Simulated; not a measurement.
The structure below was handed to an optimiser as a first guess. [B7]+, start arrangement: centred hexagon.

```xyz
7

B      0.0000     0.0000     0.0000
B      1.7361     0.0000     0.0000
B      0.8681     1.5035     0.0000
B     -0.8681     1.5035     0.0000
B     -1.7361     0.0000     0.0000
B     -0.8681    -1.5035     0.0000
B      0.8681    -1.5035     0.0000
```
Charge +1, spin multiplicity 1.

**Question.** Does this structure survive relaxation with PBE0-D3(BJ)/def2-TZVP, restricted, and what comes out?

**Answer.** After 5 energy evaluations the energy has fallen by 16.4 kcal/mol and the network of the start is kept, and the end is planar, 12 bonds (6 B with 3 neighbours, 1 B with 6 neighbours). The end point (D6h): first-order saddle, 467i cm⁻¹. The lowest imaginary mode moves mainly B1. The symmetry of the start probably held the run here.
Displaced along the imaginary mode, the structure relaxes by a further 20.6 kcal/mol and now the bonds are those of the previous point: three-dimensional, 12 bonds (6 B with 3 neighbours, 1 B with 6 neighbours) (now against before: ring B–B 1.58 against 1.64 Å, bonds to B1 1.74 against 1.64 Å; sorted bond angles differing by up to 50°). The end point (C6v): minimum.

Final geometry:
Distances (Å): B1–B2 1.740, B1–B3 1.740, B1–B4 1.740, B1–B5 1.740, B1–B6 1.740, B1–B7 1.740, B2–B3 1.580, B2–B7 1.580, B3–B4 1.580, B4–B5 1.580, B5–B6 1.580, B6–B7 1.580; angles (°): B2–B1–B3 54.0, B2–B1–B4 103.7, B2–B1–B5 130.4, B2–B1–B6 103.7, B2–B1–B7 54.0, B3–B1–B4 54.0, B3–B1–B5 103.7, B3–B1–B6 130.4, B3–B1–B7 103.7, B4–B1–B5 54.0, B4–B1–B6 103.7, B4–B1–B7 130.4, B5–B1–B6 54.0, B5–B1–B7 103.7, B6–B1–B7 54.0, B1–B2–B3 63.0, B1–B2–B7 63.0, B3–B2–B7 120.0, B1–B3–B2 63.0, B1–B3–B4 63.0, B2–B3–B4 120.0, B1–B4–B3 63.0, B1–B4–B5 63.0, B3–B4–B5 120.0, B1–B5–B4 63.0, B1–B5–B6 63.0, B4–B5–B6 120.0, B1–B6–B5 63.0, B1–B6–B7 63.0, B5–B6–B7 120.0, B1–B7–B2 63.0, B1–B7–B6 63.0, B2–B7–B6 120.0.

The multiplicity was held at 1; other spin states were not compared, and one may lie lower. Bonds are judged by distance (1.2 times the sum of covalent radii, 1.32 for bridging hydrogen, 1.5 where pieces are held stiffly; atoms across a flat four-ring of two O, N, S or halogen bridges, and doubly bridged s-block atoms, are not joined).
